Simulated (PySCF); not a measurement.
Bonds: Pd1-P2 2.404 Å, Pd1-P6 2.400 Å, Pd1-C10 1.956 Å, Pd1-C12 1.955 Å, C10-O11 1.142 Å, C12-O13 1.142 Å. P2 carries H3, H4, H5; P6 carries H7, H8, H9.

All values are calculated (PySCF): GIAO PBE0/pcSseg-1 (def2-TZVP on Pd) shieldings, coordinates at the PBE0-D3(BJ)/def2-SVP level. No solvent model, scalar relativity only through the core potential, one computed conformer, rapidly exchanging positions averaged.

Referencing at the same level of theory: ¹³C (σref 184.41) and ¹H (σref 31.27) vs TMS; ³¹P (σref 310.13) against H3PO4; ¹⁷O (σref 334.56) against H2O.

| atoms | nucleus | count | δ (ppm) |
| --- | --- | --- | --- |
| H3/H4/H5/H7/H8/H9 | ¹H | 6 | 3.09 |
| P2/P6 | ³¹P | 2 | ? |
| C10/C12 | ¹³C | 2 | 205.2 |
| O11/O13 | ¹⁷O | 2 | ? |

Question: Fill in the missing shifts.

Answer: 
- P2/P6: -232.9 ppm, phosphorus bonded to Pd, 3 H
- O11/O13: 418.1 ppm, oxygen bonded to C

Pd is described by an effective core potential, so it has no shielding of its own here; spin–orbit effects on the atoms bonded to it, which can be large, are absent, and the values of these neighbours are rough. Shifts are as computed, not scaled to solution data. Of 1309 compounds with measured shifts, 239 miss one by over three times the rms of a fit or turn the order of signals round; such compounds aren't used in these exercises. Unscaled 17O shifts of doubly bonded oxygen tend to come out too high, by tens of ppm or more. Experimental scales use liquid or dissolved standards, which lie at an offset from isolated H2O (liquid H2O: subtract about 36 ppm) and H3PO4.

Timing: the PBE0/pcSseg-1 Pd:def2-TZVP NMR shielding run behind this (13 atoms in its input) took 2.4 min of wall time on one thread of Intel Xeon at 2.5 GHz, with a peak memory of 1.1 GiB. The host was shared with other jobs, which can slow a run.
